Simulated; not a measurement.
All-electron atom: Ir II in [Xe] 4f14 5d7 6s1.

Method: Dirac Kohn-Sham, PBE, spin-unpolarised, spherical densities, point nucleus; open shells fill j = l - 1/2 first; computed with a radial shooting solver on a logarithmic mesh with Libxc functionals.

Energy parts (hartree):
part                       energy
total                 -17857.7201
kinetic                20357.6877
electron-nucleus      -44805.0502
Hartree                 6938.3449
exchange-correlation    -348.7026

Orbitals (lengths in bohr, moments of r in powers of bohr; r(max) is where P^2 peaks):
orbital  occ.  eigenvalue (hartree)   r(max)      <r>
1s1/2       2             -2794.021  0.01081  0.01743
2s1/2       2             -488.6289  0.06249  0.07295
2p1/2       2             -468.0175  0.04620  0.06017
2p3/2       4             -408.1965  0.05336  0.06848
3s1/2       2             -114.5001   0.1759   0.1899
3p1/2       2             -105.2805   0.1644   0.1801
3p3/2       4             -92.18198   0.1790   0.1954
3d3/2       4             -76.81615   0.1397   0.1705
3d5/2       6             -73.98617   0.1437   0.1752
4s1/2       2             -24.65625   0.3977   0.4232
4p1/2       2             -20.76816   0.3965   0.4267
4p3/2       4             -17.67037   0.4268   0.4604
4d3/2       4             -11.30481   0.4211   0.4719
4d5/2       6             -10.72990   0.4306   0.4832
5s1/2       2              -3.88770   0.8918   0.9793
5p1/2       2              -2.66917   0.9477    1.066
4f5/2       6              -2.63589   0.3928   0.5315
4f7/2       8              -2.52129   0.3975   0.5392
5p3/2       4              -2.17131    1.029    1.165
5d3/2       4              -0.58565    1.277    1.638
5d5/2       3              -0.53943    1.318    1.704
6s1/2       1              -0.49657    2.329    2.710

The highest occupied level is 6s1/2 at -13.512 eV. Summed over all electrons, <r^2> = 52.35 bohr^2, which gives a Langevin (diamagnetic) susceptibility term of -41.5 x 10^-6 cm^3/mol.

The calculation behind this took 0.25 s of wall time on one thread (processor not recorded).
